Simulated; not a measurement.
Fractional charge and spin in the 6s shell of mendelevium: the spin-up occupation runs from 0 to 1 and the spin-down occupation from 0 to 1; the fullest corner is Md2+, [Xe] 4f14 5d10 5f(up 6.5, down 6.5) 6p6 6s(up 1, down 1). All-electron calculation, scalar-relativistic Kohn-Sham, r2SCAN, spin-polarised, spherical densities, finite nucleus; meta-GGA in the generalised Kohn-Sham scheme; Fermi nuclear charge, rms radius of each element as measured or else 0.836 A^(1/3) + 0.57 fm. Program: a radial shooting solver on a logarithmic mesh with Libxc functionals. Energy (eV) minus the two flat planes that join the four corners (they meet along the diagonal where the two added fractions sum to one electron); zero is where a piecewise linear energy would lie.

down \ up,0,0.25,0.5,0.75,1
0,0.000,-1.375,-1.829,-1.369,0.000
0.25,-1.375,-1.728,-1.171,0.289,-1.296
0.5,-1.829,-1.171,0.386,-1.108,-1.721
0.75,-1.369,0.289,-1.108,-1.630,-1.285
1,0.000,-1.296,-1.721,-1.285,0.000

Corners above the fullest one (they belong to Md3+ and the next ion): (up 1, down 0) 84.713 eV, (up 0, down 1) 84.713 eV, (up 0, down 0) 185.19 eV. With half an added electron in each spin the energy lies 0.386 eV from the planes, and with half an added electron in spin up alone -1.829 eV. The planes are only a guide here: the flat-plane condition holds for ground states with one frontier orbital, while this shell lies below other occupied shells, so the corners above the fullest one are inner-hole states and not the ground states of those ions.

Time and hardware: 15 timed runs behind this needed 0.27 to 0.44 s of wall time each (median 0.37 s), on one thread (processor not recorded).
